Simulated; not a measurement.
Results of a calculation; reference values are marked as such.
Question: The francium ion Fr4+ is in [Hg] 6p(1/2: 2, 3/2: 1). Code: a radial shooting solver on a logarithmic mesh with Libxc functionals. Model: Dirac Kohn-Sham, BLYP, spin-unpolarised, spherical densities, finite nucleus; Fermi nuclear charge, rms radius of each element as measured or else 0.836 A^(1/3) + 0.57 fm. Sub-shells are occupied by j as written (lower j first in brackets). One electron is removed from 6p3/2, 6s1/2, 5d5/2, 6p1/2 in turn, with full relaxation. Which removal costs least, and what does each cost?

Answer: 6p3/2 50.512 eV; 6p1/2 56.906 eV; 6s1/2 71.419 eV; 5d5/2 103.47 eV. The 6p3/2 electron leaves first.

Time and hardware: 5 timed runs behind this took 0.17 to 0.18 s of wall time each (median 0.17 s), on one thread (processor not recorded).
